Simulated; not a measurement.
Coupled-cluster run, CH8SSi2, SMILES `[SiH3][SiH2]CS`.

```yaml
crystal:
  periodic: [false, false, false]
  atoms:
    - {symbol: Si, position_ang: [0.088024, 2.152480, -0.020923]}
    - {symbol: Si, position_ang: [-0.685971, -0.058795, -0.105998]}
    - {symbol: C, position_ang: [0.665860, -1.280286, 0.370638]}
    - {symbol: S, position_ang: [0.105309, -3.000215, 0.251813]}
    - {symbol: H, position_ang: [-0.990032, 3.103509, -0.404422]}
    - {symbol: H, position_ang: [0.547360, 2.486106, 1.355450]}
    - {symbol: H, position_ang: [1.235287, 2.335719, -0.951991]}
    - {symbol: H, position_ang: [-1.846055, -0.232251, 0.807742]}
    - {symbol: H, position_ang: [-1.131153, -0.373219, -1.493354]}
    - {symbol: H, position_ang: [1.576830, -1.130608, -0.212925]}
    - {symbol: H, position_ang: [0.927206, -1.133330, 1.421774]}
    - {symbol: H, position_ang: [-0.415563, -2.924208, -0.983704]}
basis:
  gaussian: {orbitals: def2-TZVPP}
correlation: {method: ccsd_t}
```

```sh
$ dft run in.yaml --threads 4 --pin off --events-out ev --progress --plain --max-ram 10444MiB
```

Log, shortened:

```
Functional definition: HF
1513 factors; integrals over basis functions are off by at most 1.0e-3 eV
mean field evaluation 1: about -27697.5613 eV, gradient 2.3e1 eV
mean field evaluation 2: about -27697.8191 eV, gradient 2.3e1 eV
mean field evaluation 4: about -27700.1200 eV, gradient 4.0e0 eV
mean field evaluation 8: about -27700.1765 eV, gradient 2.0e-1 eV
mean field evaluation 16: about -27700.1768 eV, gradient 1.1e-6 eV
mean field -27700.17677021 eV, -1017.9627204511 hartree, gradient 1.1e-6 eV, S^2 0.000000; 0 other end points of the search recorded, 0 dependent functions left out
16 core orbitals not correlated: weight in the atoms' cores, before any rotation towards them, 1.000 or more for the frozen orbitals, at most 0.000 for the correlated occupied ones
reference -27700.17677021 eV, -1017.9627204511 hartree; 13, 13 occupied and 240, 240 virtual orbitals, 1513 factors
second order -16.62036233 eV of doubles, -0.00000000 eV of singles
cycle   1  -17.93553215 eV  change    -1.3e0 eV  update   9.8e-2
cycle   2  -18.51203815 eV  change   -5.8e-1 eV  update   3.1e-2
cycle   3  -18.57258907 eV  change   -6.1e-2 eV  update   1.1e-2
cycle   4  -18.56724972 eV  change    5.3e-3 eV  update   3.3e-3
cycle   5  -18.56608963 eV  change    1.2e-3 eV  update   1.2e-3
cycle   6  -18.56574025 eV  change    3.5e-4 eV  update   3.6e-4
cycle   7  -18.56568768 eV  change    5.3e-5 eV  update   1.2e-4
cycle   8  -18.56571349 eV  change   -2.6e-5 eV  update   4.6e-5
cycle   9  -18.56571859 eV  change   -5.1e-6 eV  update   1.9e-5
perturbative correction -0.74117753 eV, -0.0272377717 hartree
Total energy: -27719.48366633 eV, -1018.6722357967 hartree
```

It took 53 s on 4 threads of an INTEL XEON PLATINUM 8581C on a shared host, with 6.2 GiB of host memory at the peak.

MP2 recovers 86.1 % of the CCSD(T) correlation energy and the triples give 3.8 %; T1 = 0.0120.

Hardware for the timed run behind this: 4 threads of Intel Xeon Platinum 8581C. The machine was shared with other jobs. The program was a development build.
